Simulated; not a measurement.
Reaction (ligand exchange at the Si–C bond): `BC[SiH2]Cl` + `[NH2][AlH2]` → `[AlH2][NH][SiH2]Cl` + `BC`

Isolated molecules relaxed with PBE0-D4/def2-TZVP; ΔE leaves out vibrations. CBS: MP2 limit from def2 TZ/QZ plus the TZ coupled-cluster correction, frozen cores. This one scheme is used for every species. Functionals use def2-TZVPP. B3LYP here is the variant with VWN-RPA as its local correlation; programs differ in this. Each species was taken in one conformer, which may not be the lowest.

Is it downhill or uphill in electronic energy at CCSD(T)/CBS, and by how much? (An estimate is asked.)

Computed: Downhill: ΔE = -52.4 kJ/mol.

What do these levels give: B97M-V, B3LYP-D4, CAM-B3LYP-D4, r2SCANh, r2SCAN0, MP2/def2-QZVPP? (An estimate is asked.)

Computed: B97M-V -52.1, B3LYP-D4 -54.0, CAM-B3LYP-D4 -55.3, r2SCANh -51.0, r2SCAN0 -52.0, MP2/def2-QZVPP -53.2 kJ/mol.

Largest T1 diagnostic among the species: 0.011.

In def2-TZVPP, CCSD(T) changes the Hartree–Fock value by +11.9 kJ/mol (the triples alone add +1.4 kJ/mol) and MP2 changes it by +11.4 kJ/mol. From PBE to PBE0 (25 % exact exchange), in def2-TZVPP and without D4, ΔE moves by −3.5 kJ/mol.

Wall-clock times of runs on species here (6 to 10 atoms): PBE0-D4/def2-TZVPP single point (4 runs), 1.3 to 4.5 s each; PBE0-D4/def2-TZVP vibrational analysis (4 runs), 38 s to 2.9 min each. They ran on 2 threads of Arm Neoverse V1 or Arm Neoverse V2 (where recorded). Some hosts were shared with other jobs. The program was a development build.
